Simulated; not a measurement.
Reactions of FH2In (`[F][InH2]`).

Program: an electronic-structure code. Geometries: PBE0-D4/def2-TZVP. ΔE: electronic, gas phase. CCSD(T)/CBS adds triple-zeta CCSD(T) − MP2 to the extrapolated MP2 energy (def2 sets, frozen cores). This one scheme is used for every species, atoms too. DFT in def2-TZVPP. B3LYP here is the variant with VWN-RPA as its local correlation; programs differ in this. Open shells (•) are unrestricted, without spin–orbit coupling. Spin–orbit coupling would lower the free atoms: a little for F. Elements past krypton have def2 core potentials. For I, In, Sn outer-core shells are correlated without core-valence functions, so the limit isn't a true one: a few kJ/mol of doubt a bond, and 10 to 20 or more in all where bonds break to atoms. Each species was taken in one conformer, which may not be the lowest.

| reaction | PBE0-D4 (kJ/mol) | B3LYP-D4 (kJ/mol) | MP2/CBS(def2) (kJ/mol) | CCSD(T)/CBS(def2) (kJ/mol) |
| --- | --- | --- | --- | --- |
| `[F][InH2]` + `N#COCF` → `N#C[O][InH][F]` + `CF` | -110 | -116 | -131 | -123 |
| `[F][InH2]` + `N[SiH3]` → `N[SiH2][InH2]` + H–F | 46 | 63 | 56 | 56 |
| `[F][InH2]` + F• → `[F][InH]`• + H–F | -279 | -285 | -313 | -284 |
| `[F][InH2]` + `[I][SnH2][I]` → `[F][InH][I]` + `[SnH3][I]` | -30 | -28 | -27 | -30 |
| `[F][InH2]` + `CNC` → `C[N](C)[InH2]` + H–F | 58 | 63 | 42 | 48 |
| `[F][InH2]` + H• → `[F][InH]`• + H₂ | -147 | -167 | -139 | -149 |

Largest T1 diagnostic: 0.021, for `[F][InH]`•.

Wall times of runs on species here (2 to 12 atoms): PBE0-D4/def2-TZVPP single point (14 runs), 0.05 to 3.5 s each; PBE0-D4/def2-TZVP vibrational analysis (13 runs), 0.15 s to 2.3 min each. They ran on 2 to 4 threads of various AMD EPYC and Arm Neoverse processors (where recorded). Some hosts were shared with other jobs. The program was a development build.
